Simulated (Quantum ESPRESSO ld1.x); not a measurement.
Q: Np II, 92 electrons, occupied as [Rn] 5f4 6d1 7s1 (the NIST ground configuration). Calculated with ld1.x of Quantum ESPRESSO 7.5: non-relativistic Kohn-Sham, PBE, spin-unpolarised, spherical densities, point nucleus; relativity is left out, which matters for an element this heavy. Some entries of the table are withheld. Estimate them.

| orbital | occ. | eigenvalue (eV) | <1/r> (bohr^-1) |
|---|---|---|---|
| 1s | 2 | -102744 | 92.44 |
| 2s | 2 | -17861.1 | 21.93 |
| 2p | 6 | -17286.9 | 21.98 |
| 3s | 2 | -4519.77 | 8.642 |
| 3p | 6 | -4238.35 | 8.607 |
| 3d | 10 | (1) | 8.559 |
| 4s | 2 | -1149.93 | 3.920 |
| 4p | 6 | -1019.60 | 3.844 |
| 4d | 10 | -776.553 | 3.695 |
| 4f | 14 | -439.594 | 3.462 |
| 5s | 2 | -255.708 | 1.824 |
| 5p | 6 | -205.006 | 1.735 |
| 5d | 10 | -116.325 | 1.535 |
| 6s | 2 | -42.5308 | 0.7774 |
| 6p | 6 | -28.4320 | 0.6873 |
| 5f | 4 | -16.7562 | 1.058 |
| 6d | 1 | (2) | (3) |
| 7s | 1 | -7.9333 | 0.2915 |

A: 
(1) 3d eigenvalue (eV): -3712.65
(2) 6d eigenvalue (eV): -9.0529
(3) 6d <1/r> (bohr^-1): 0.4629

Timing: the run behind this took 1.4 s of wall time on one thread (processor not recorded).
